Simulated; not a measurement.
H, 1 electrons, occupied as 1s1 (the NIST ground configuration).

Calculated with a radial shooting solver on a logarithmic mesh with Libxc functionals: Dirac Kohn-Sham, PBEsol, spin-unpolarised, spherical densities, finite nucleus; Gaussian nuclear charge, rms radius 0.8783 fm.

Energy parts (eV):
part                   energy
total                 -12.242
kinetic                11.860
electron-nucleus      -25.381
Hartree                 7.800
exchange-correlation   -6.522

Orbitals (lengths in bohr, moments of r in powers of bohr; r(max) is where P^2 peaks; r(90%) holds 90 % of the orbital's charge):
| orbital | occ. | eigenvalue (eV) | <r^4> | r(90%) | r(max) | <r> | small-component weight |
|---|---|---|---|---|---|---|---|
| 1s1/2 | 1 | -6.3320 | 37.80 | 2.98 | 1.045 | 1.652 | 1.16e-05 |

The highest occupied level is 1s1/2 at -6.332 eV. The electron density at the nucleus is 0.2817 e/bohr^3. The density falls to 0.001 e/bohr^3 at r = 3.00 bohr. For comparison, the ionisation energy in NIST's Atomic Spectra Database is 13.598 eV (theoretical). In exact Kohn-Sham theory the highest level is minus the ionisation energy, but local and semilocal functionals leave it too shallow, through self-interaction and a potential that decays too fast; potentials with the right tail come closer. Summed over all electrons, <r^2> = 3.726 bohr^2, which gives a Langevin (diamagnetic) susceptibility term of -2.95 x 10^-6 cm^3/mol.

Beside tabulated values, note that spin-unpolarised runs miss the spin-polarisation part of the exchange energy of open shells.

The run behind this took 0.04 s (wall time) on one thread of Arm Neoverse N1. The host was shared with other jobs, which can slow a run.
